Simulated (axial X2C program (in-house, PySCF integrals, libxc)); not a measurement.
Which molecule has these constants?

Computed with an in-house all-electron X2C program for linear molecules (integrals from PySCF), spin-free (one-electron X2C) or two-component (2c: spin–orbit coupling with atomic mean-field Coulomb and Gaunt terms, which also bring small scalar terms), in Dyall basis sets with cores contracted in-house; open shells are unrestricted.

A two-component CCSD(T) calculation in a Dyall 3-zeta basis gave Re = 2.675 Å, ωe = 283.1 cm⁻¹, Ω = 0.

**Question.** Which molecule is it?
A. ICl
B. TsCl
C. BrCl
D. AtCl

**Answer.** B. The others have AtCl 2.500 Å and 311.9 cm⁻¹ (Ω = 0); BrCl 2.164 Å and 430.2 cm⁻¹ (Ω = 0); ICl 2.353 Å and 373.0 cm⁻¹ (Ω = 0).

Frozen shells (counts by l): TsCl Ts 6s5p3d2f, Cl 2s1p, 24 electrons correlated; AtCl At 5s4p3d1f, Cl 2s1p, 14 electrons correlated; BrCl Br 3s2p1d, Cl 2s1p, 14 electrons correlated; ICl I 4s3p2d, Cl 2s1p, 14 electrons correlated. Coupled cluster in natural virtuals with an MP2 remainder. Where the outer core of a metal is frozen, bonds come out longer and ionisation energies lower.

Each entry is the lowest single determinant of a limited PBE0 search at one distance. De goes to single-determinant-based atoms at the same level (for ions the charge split of lowest energy) and is withheld (n/a) where an atom does not fit its ground term or J level. Main or longest-lived isotopes.

Timing: 4 timed runs behind this (inputs of 2 atoms) took 36 s to 4.9 min of wall time each, on one thread of various Arm Neoverse and Intel Xeon processors. The hosts were shared with other jobs.
